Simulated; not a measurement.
Ionisation ladder of rhenium, from Re66+ to Re74+. Each ion is in the ground configuration listed by NIST, and IE = E(next ion) - E(this ion), with E = 0 for the bare nucleus. All-electron calculation, scalar-relativistic Kohn-Sham, r2SCAN, spin-polarised, spherical densities, finite nucleus; open shells are filled with parallel spins first (spin-orbit coupling, left out, can overturn this in heavy ions); meta-GGA in the generalised Kohn-Sham scheme; Fermi nuclear charge, rms radius 5.3698 fm. Program: a radial shooting solver on a logarithmic mesh with Libxc functionals.

| species | configuration | E (hartree) | IE, Delta-SCF (eV) | IE, NIST (eV) | kind | error (eV) |
|---|---|---|---|---|---|---|
| Re66+ | [He] 2s2 2p5 | -10784.8855 | 16863.2 | 16410 | theory | +453.2 |
| Re67+ | [He] 2s2 2p4 | -10165.1730 | 17178.3 | 16780 | theory | +398.3 |
| Re68+ | [He] 2s2 2p3 | -9533.8838 | 17647.9 | 17120 | theory | +527.9 |
| Re69+ | [He] 2s2 2p2 | -8885.3371 | 17981.8 | 19000 | theory | -1018.2 |
| Re70+ | [He] 2s2 2p1 | -8224.5164 | 18306.1 | 19420 | theory | -1113.9 |
| Re71+ | [He] 2s2 | -7551.7780 | 19993.8 | 19950 | theory | +43.8 |
| Re72+ | [He] 2s1 | -6817.0200 | 20334 | 20297.4 | theory | +36.4 |
| Re73+ | [He] | -6069.7655 | 81861 | 81556.6 | theory | +304.5 |
| Re74+ | 1s1 | -3061.4275 | 83306 | 83162.4 | theory | +143.3 |

Reference values: NIST Atomic Spectra Database (exp. = measured, semi-emp. = semi-empirical, theory = theoretical value adopted there). The ionisation energy per charge of the ion left behind rises most, in proportion, at Re73+ ([He]), from 278.55 to 1106.2 eV. Open shells are spherical and high-spin; term and fine-structure splittings are not resolved. Spin-orbit splitting is averaged out at the scalar-relativistic level.

Cost: 9 timed runs behind this took 0.03 to 0.08 s of wall time each (median 0.07 s), on one thread (processor not recorded).
